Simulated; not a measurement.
A set of 12 reactions (ligand exchange), with CCSD(T)/CBS values in kJ/mol:

```tsv
reaction	ΔE
`CO[SiH](F)O[SiH3]` + `[OH][GeH3]` → `[SiH3][O][GeH3]` + `CO[SiH](O)F`	2.5
`[NH2][GaH][SiH2]O` + `O[SiH2][SiH3]` → `O[SiH2]O[SiH2][SiH3]` + `[NH2][GaH2]`	-124.2
`[F][AlH][CH](F)[SiH3]` + `O[SiH3]` → `[F][AlH][O][SiH3]` + `FC[SiH3]`	-175.2
`[CH3][GaH][S]S` + CH₃OH → `C[O][GaH][CH3]` + `SS`	34.0
`C[SiH](N)O` + H₂S → `C[SiH](N)S` + H₂O	39.5
`C[CH](F)[ZnH]` + `NCF` → `FC[NH][ZnH]` + `CCF`	-67.1
`CCCO[SiH3]` + `CO[SiH](O)F` → `CO[SiH](F)O[SiH3]` + `CCCO`	-15.9
`C=C([SiH3])SC` + `CC1N[SiH2]1` → `CC1[SiH2]N1[SiH3]` + `C=CSC`	-65.4
`[OH][Al]([SH])[AlH][F]` + CH₃OH → `C[O][Al]([OH])[SH]` + `[F][AlH2]`	-113.2
`CBNC[SiH3]` + `O=CO` → `CBOC=O` + `NC[SiH3]`	37.7
`B[CH2][GeH2][F]` + `OB1CO1` → `BOB1CO1` + `[CH3][GeH2][F]`	-100.0
`C[N](C)[Zr]([OH])([N](C)C)[N](C)C` + H–F → `C[N](C)[Zr]([F])([N](C)C)[N](C)C` + H₂O	-57.0
```

Program: an electronic-structure code. Geometries: PBE0-D4/def2-TZVP. ΔE: electronic, gas phase. CBS: MP2 limit from def2 TZ/QZ plus the TZ coupled-cluster correction, frozen cores. This one scheme is used for every species. Functionals use def2-TZVPP. def2 core potentials past Kr. For Ga, Ge, Zr outer-core shells are correlated without core-valence functions, which leaves a few kJ/mol of doubt a bond. Scalar relativity is left out up to krypton. Each species was taken in one conformer, which may not be the lowest.

Question: Give the mean, mean absolute and largest difference (level minus CCSD(T)/CBS, kJ/mol) for: r2SCAN-D4, ωB97X-V, ωB97M-V, B2PLYP, PBE, HF/def2-TZVPP, MP2/def2-TZVPP, SCS-MP2/def2-TZVPP, CCSD/def2-TZVPP, CCSD(T)/def2-TZVPP, HF/def2-QZVPP, SCS-MP2/def2-QZVPP, HF/CBS(def2), CCSD/CBS(def2). (Estimate.)

Answer: The calculation gave: 
```csv
level,mean,mean absolute,largest
r2SCAN-D4,0.6,3.0,-9.8
ωB97X-V,-0.7,2.3,-7.6
ωB97M-V,-0.4,3.2,-9.3
B2PLYP,-2.3,3.9,8.0
PBE,7.4,10.1,25.4
HF/def2-TZVPP,-10.4,13.6,-24.4
MP2/def2-TZVPP,-2.3,3.9,-12.1
SCS-MP2/def2-TZVPP,-4.0,5.1,-11.8
CCSD/def2-TZVPP,-2.1,3.5,7.9
CCSD(T)/def2-TZVPP,-0.7,1.8,-5.2
HF/def2-QZVPP,-11.6,15.0,-26.5
SCS-MP2/def2-QZVPP,-4.0,4.7,-12.0
HF/CBS(def2),-11.7,15.2,-26.9
CCSD/CBS(def2),-1.5,2.0,-3.9
```

The largest T1 diagnostic in the set is 0.016, for `O=CO` (customary mark 0.02).

CCSD(T)/CBS is a level of theory with its own doubt, and the functionals carry their triple-zeta basis error, so these figures describe this set and don't rank the functionals.

Wall times of runs on species here (2 to 30 atoms): PBE0-D4/def2-TZVPP single point (44 runs), 0.15 to 8 s each on 2 to 11 threads, plus one NVIDIA H100 GPU for 3 of the runs; B97M-V/def2-TZVPP single point (31 runs), 0.45 to 15 s each on 2 to 11 threads, plus one NVIDIA H100 GPU for 2 of the runs; CCSD(T)/def2-QZVPP single point (10 runs), 0.75 s to 8 min each on 2 to 4 threads, plus one NVIDIA H100 GPU for one of the runs; CCSD(T)/def2-TZVPP single point (42 runs), 0.25 s to 12 min each on 2 to 11 threads, plus one NVIDIA H100 GPU for 5 of the runs. They ran on various AMD EPYC, Arm Neoverse and Intel Xeon processors (where recorded). Some hosts and some GPUs were shared with other jobs. The program was a development build.
